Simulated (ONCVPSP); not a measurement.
Pseudopotentials across the periodic table

Generated with ld1.x 7.5 (TM, RRKJ, ultrasoft, PAW), atompaw 4.2 or ONCVPSP 4.0.1. The cutoff is in Ry: for ld1.x and atompaw files where the sum of valence levels is converged to 10 mRy in a Bessel basis, for ONCV files where the hardest occupied wave has 1 mHa per electron of residual kinetic energy. The error is the largest all-electron minus pseudo excitation energy over each file’s own four to seven test configurations (ionisations up to +4, promotions, holes and added fractions of an electron), all of which were solved. The labels leave out finer settings (local radius, basis sizes, second energies), which also bear on the numbers. Spin-polarised tests are not counted. The rows are a selection from randomly drawn settings: files with unsolved tests, undetermined cutoffs or missed reference levels are left out.

A true bound ghost makes a file unfit for plane-wave use even where its test errors are small: the radial tests pick states by their node count and pass the ghost by.

```tsv
element	potential	cutoff (Ry)	largest error (meV)	bound ghosts
N	ONCV, PBEsol, scalar-relativistic, rc 0.90/2.20 (sp), local smoothed, core correction yes, reference 2s2 2p3, qcut 7.4/5.7, projectors 2/1	60	+2269	none
Ti	ONCV, PBE, scalar-relativistic, rc 2.08/1.22/2.68 (spd), local smoothed, core correction no, reference 3s2 3p6 3d2 4s2, qcut 6/8/6.3, projectors 2/1/1	38	+278	none
Se	ONCV, PBEsol, scalar-relativistic, rc 1.25/1.70/1.05 (spd), local smoothed, core correction yes, reference 3d10 4s1 4p5, qcut 5.4/4.3/17.8, projectors 2/2/2	226	-12	none
Sb	ONCV, PBE, scalar-relativistic, rc 2.00/1.60/1.15 (spd), local smoothed, core correction yes, reference 4p6 4d10 5s1.75 5p3.25, qcut 2.8/7.2/14.6, projectors 3/2/1	106	-40	s
Hf	ONCV, PBE, scalar-relativistic, rc 2.60/2.90/2.30/1.05 (spdf), local f, core correction yes, reference 4f14 5d2 6s1.5 6p0.5, qcut 1.9/3.1/7.9/19.6, projectors 3/2/2/0	287	-471	s, p
Ta	ONCV, Wu-Cohen, fully relativistic, rc 2.95/1.45/3.00 (spd), local smoothed, core correction no, reference 5p6 5d4 6s1, qcut 2.5/4.6/5.1, projectors 1/1/2	161	+92	s
Md	ONCV, PBE, fully relativistic, rc 2.00/2.65/2.20/0.90 (spdf), local smoothed, core correction no, reference 5f13 6s2 6p6 7s1.5 7p0.5, qcut 6/4.6/4.2/13.1, projectors 2/2/3/3	264	+1.9	s, p3/2, d5/2, f7/2, p1/2, d3/2, f5/2
```

Task: Fill in the row for Cl: ONCV, LDA (Perdew-Zunger), scalar-relativistic, rc 1.20/0.95 (sp), local smoothed, core correction yes, reference 3s2 3p3, qcut 6.4/8.3, projectors 2/3.

Result: cutoff 303 Ry, largest error +2.7 meV, bound ghosts: p.

Task: Fill in the row for S: ONCV, PBE, scalar-relativistic, rc 1.25/1.65 (sp), local smoothed, core correction yes, reference 3s2 3p4, qcut 6.2/5.9, projectors 2/2.

Result: cutoff 27 Ry, largest error +50 meV, bound ghosts: none.

Run times: 9 timed runs behind this took 2.2 to 13 s of wall time each (median 4.7 s), on one thread (processor not recorded).
